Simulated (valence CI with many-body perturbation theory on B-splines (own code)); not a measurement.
**Fr22+: key properties**

Level of theory: valence CI with perturbative core correlation (CI+MBPT): five valence electrons over a frozen Dirac-Fock core [Kr] 4d10 4f14, radial functions for each j: 11 s, 11 p, 10 d, 8 f, 5 g, 2 h, with the one-electron correlation potential Σ1 (screened to all orders), the two-electron term Σ2, the three-electron term Σ3, Breit, model QED; selected single and double excitations, second order for the rest, scaled by the run's own slope (own B-spline code, finite nucleus).

No measured levels were compared; by estimate levels hold to about 250 cm⁻¹ or 0.2 % of their energy and the worst to 1 %, as in measured heavy ions of charge 2 to 7; those with d or f electrons hold less well. The list stops below the first excitations out of the core.

Levels are named by their leading jj configuration (3d3/2^4 stands for four electrons in 3d with j = 3/2), which in mixed levels can hold well under half, so a name can repeat and another be missing.

Rates and lifetimes use the calculated energies. Strong lines usually hold to 10 to 20 %, long lifetimes can be off by a factor of two.

**Question.** What is the ground level?

**Answer.** (5s^2 5p1/2^2 5p3/2) J=3/2, composition 46 % 5s2.5p3 2P° + 27 % 5s2.5p3 4S° + 26 % 5s2.5p3 2D°, g = 1.372.

**Question.** Name the longest-lived excited levels whose lifetime is computed, and their main decay.

**Answer.** (5s^2 5p1/2 5p3/2^2) J=5/2 at 363280 cm⁻¹ lives 5.12 μs, mostly by M1 to (5s^2 5p1/2^2 5p3/2) J=3/2; (5s^2 5p1/2 5p3/2^2) J=1/2 at 393270 cm⁻¹ lives 1.80 μs, mostly by M1 to (5s^2 5p1/2^2 5p3/2) J=3/2; (5s^2 5p1/2 5p3/2^2) J=3/2 at 339610 cm⁻¹ lives 1.32 μs, mostly by M1 to (5s^2 5p1/2^2 5p3/2) J=3/2.

**Question.** What is the ionisation energy?

**Answer.** 599.75 eV; NIST lists 620 ± 30 eV (theoretical).

**Question.** Where does the other parity begin?

**Answer.** At (5s^2 5p1/2^2 5d3/2) J=3/2, 704410 cm⁻¹.

**Question.** Among levels below 803640 cm⁻¹, which E1 lines absorb most strongly from the ground level?

**Answer.** to (5s 5p1/2^2 5p3/2^2) J=5/2 at 13.06 nm, f = 0.0359; to (5s^2 5p1/2^2 5d3/2) J=3/2 at 14.20 nm, f = 0.0189.

**Question.** How well does LS coupling describe the low levels?

**Answer.** Among the lowest 7 levels the leading LS term, summed over configurations, holds 64 % on average. For single configurations the figures are 61 % in LS and 92 % in jj coupling. Terms mix most in the J = 3/2 level at 704410 cm⁻¹, where the leading one holds 38 %.

Run time: the run behind this took 2.2 min of wall time on one thread of Arm Neoverse V1. The host was shared with other jobs.
